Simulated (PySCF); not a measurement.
Relativistic effects on the NMR shieldings of Ag(PMe3)(CN) (SMILES C[P](C)(C)->[Ag][C]#N)

Geometry:
```json
{"atom": "Ag1", "x (Å)": "0.003", "y (Å)": "-0.008", "z (Å)": "-2.253"}
{"atom": "P2", "x (Å)": "-0.004", "y (Å)": "-0.003", "z (Å)": "0.121"}
{"atom": "C3", "x (Å)": "-0.980", "y (Å)": "1.343", "z (Å)": "0.880"}
{"atom": "C4", "x (Å)": "-0.685", "y (Å)": "-1.516", "z (Å)": "0.887"}
{"atom": "C5", "x (Å)": "1.643", "y (Å)": "0.167", "z (Å)": "0.893"}
{"atom": "H6", "x (Å)": "-0.958", "y (Å)": "1.284", "z (Å)": "1.979"}
{"atom": "H7", "x (Å)": "-2.021", "y (Å)": "1.277", "z (Å)": "0.532"}
{"atom": "H8", "x (Å)": "-0.575", "y (Å)": "2.314", "z (Å)": "0.558"}
{"atom": "H9", "x (Å)": "-1.727", "y (Å)": "-1.652", "z (Å)": "0.564"}
{"atom": "H10", "x (Å)": "-0.109", "y (Å)": "-2.388", "z (Å)": "0.546"}
{"atom": "H11", "x (Å)": "-0.648", "y (Å)": "-1.461", "z (Å)": "1.986"}
{"atom": "H12", "x (Å)": "2.286", "y (Å)": "-0.664", "z (Å)": "0.567"}
{"atom": "H13", "x (Å)": "2.108", "y (Å)": "1.106", "z (Å)": "0.560"}
{"atom": "H14", "x (Å)": "1.572", "y (Å)": "0.164", "z (Å)": "1.992"}
{"atom": "C15", "x (Å)": "0.022", "y (Å)": "-0.006", "z (Å)": "-4.290"}
{"atom": "N16", "x (Å)": "0.040", "y (Å)": "0.011", "z (Å)": "-5.455"}
```

Level of theory for the GIAO shieldings: PBE0/pcSseg-1 (x2c-TZVPall-2c with s functions decontracted on Ag), isolated molecule, Gaussian nuclear model, structure from PBE0-D3(BJ)/def2-SVP (PySCF 2.14 with density-fitted X2C routines).

Equivalent atoms are averaged.

Isotropic shieldings, SFX2C-1e:
| atoms | σ (ppm) |
| --- | --- |
| Ag1 | 3346 |
| N16 | -86.4 |
| C3/C4/C5 | 168.2 |
| C15 | 48.6 |
| H6/H7/H8/H9/H10/H11/H12/H13/H14 | 30.00 |

(1) Give the shieldings of the two-component calculation and the changes.

(2) How much does spin–orbit coupling lower the total energy, and what happens to the HOMO–LUMO gap?

Answers

(1) 
| atoms | place against the nearest atom past Zn | spin change | σ, full (ppm) |
| --- | --- | --- | --- |
| Ag1 | itself | +691 | 4037 |
| N16 | 2 bonds away | +0.4 | -86.0 |
| C3/C4/C5 | 2 bonds away | +0.8 | 169.0 |
| C15 | bonded | -5.1 | 43.4 |
| H6/H7/H8/H9/H10/H11/H12/H13/H14 | 3 bonds away | -0.02 | 29.98 |

Spin change: spin–orbit X2C less spin-free X2C; at a heavy nucleus it also holds the spin-dependent field terms, which shield all compounds of the element alike (a few ppm at F already). Among H and C the largest spin change is at C15 (bonded): deshielded by 5.1 ppm, so its chemical shift rises against a spin-free estimate.

(2) With screened-nuclear spin–orbit coupling the energy falls by 15.0 eV, nearly all of it in the cores of the heavy atoms; the gap goes from 6.69 to 6.65 eV.

Timing: of two timed runs behind this (inputs of 16 atoms), the shorter took 1.7 min of wall time and the longer 6.4 min, on one thread of Arm Neoverse V1. The hosts were shared with other jobs.
